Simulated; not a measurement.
The numbers below are computed, except where a source is named.
Bk2+, 95 electrons, occupied as [Rn] 5f9. Level of theory: scalar-relativistic Kohn-Sham, r2SCAN, spin-polarised, spherical densities, finite nucleus; open shells are filled with parallel spins first (spin-orbit coupling, left out, can overturn this in heavy ions); meta-GGA in the generalised Kohn-Sham scheme; Fermi nuclear charge, rms radius 5.82 fm (estimated from 0.836 A^(1/3) + 0.57 fm) (a radial shooting solver on a logarithmic mesh with Libxc functionals).

Local quantities along the radius. ELF = 1/(1 + alpha^2) is the electron localisation function; alpha = (tau - tau_W)/tau_unif compares the Pauli kinetic energy density with that of the uniform gas (summed over spins); r v_xc is r times the local exchange-correlation potential of spin up (hartree bohr, multiplicative part alone). tau is taken from the large components.

r (bohr)    ELF    alpha   r v_xc
0.001076  1.000  0.02107  -0.2028
0.001447  0.999  0.02536  -0.2393
0.00193   0.999  0.03174  -0.2827
0.002595  0.998  0.04237  -0.3355
0.003489  0.996  0.06098  -0.3961
0.004654  0.991  0.09516  -0.4618
0.006257  0.973   0.1681  -0.5364
0.008412  0.899   0.3346  -0.6139
0.01131   0.666   0.7084  -0.6091
0.01508   0.387    1.258  -0.5669
0.02028   0.364    1.323  -0.6940
0.02727   0.594   0.8259  -0.8909
0.03666   0.746   0.5841   -1.046
0.04889   0.630   0.7657   -1.081
0.06574   0.360    1.334   -1.010
0.08838   0.510   0.9806   -1.297
0.1188    0.703   0.6497   -1.538
0.1585    0.439    1.131   -1.341
0.2131    0.405    1.213   -1.486
0.2865    0.712   0.6360   -1.874
0.3821    0.516   0.9683   -1.563
0.5137    0.335    1.409   -1.305
0.6907    0.643   0.7447   -1.743
0.9286    0.487    1.027   -1.594
1.239     0.456    1.093   -1.500
1.665     0.558   0.8901   -1.376
2.239     0.374    1.294  -0.9573
3.01      0.064    3.813  -0.5286
4.015     0.002    20.39  -0.2974
5.397     0.000    168.0  -0.1101

On this mesh the ELF has minima near r = 0.018, 0.066, 0.18, 0.44, 1.1 bohr, which separate the shells, and maxima near 0.037 (0.75), 0.12 (0.70), 0.29 (0.71), 0.69 (0.64), 1.7 (0.56).

Self-consistent cycle (total energy in hartree, residual of the potential): 1: -32028.28707, 2e+01; 2: -32047.39215, 9e+00; 3: -32051.08328, 2e+00; 4: -32051.10703, 1e+00; 5: -32051.30321, 4e-01; 6: -32051.39031, 9e-02; 7: -32051.39427, 6e-03; 8: -32051.39432, 6e-03; 9: -32051.39435, 4e-04; 10: -32051.39435, 4e-05; 11: -32051.39435, 3e-05; 12: -32051.39435, 2e-06.

Run time: the run behind this took 0.42 s (wall time) on one thread (processor not recorded).
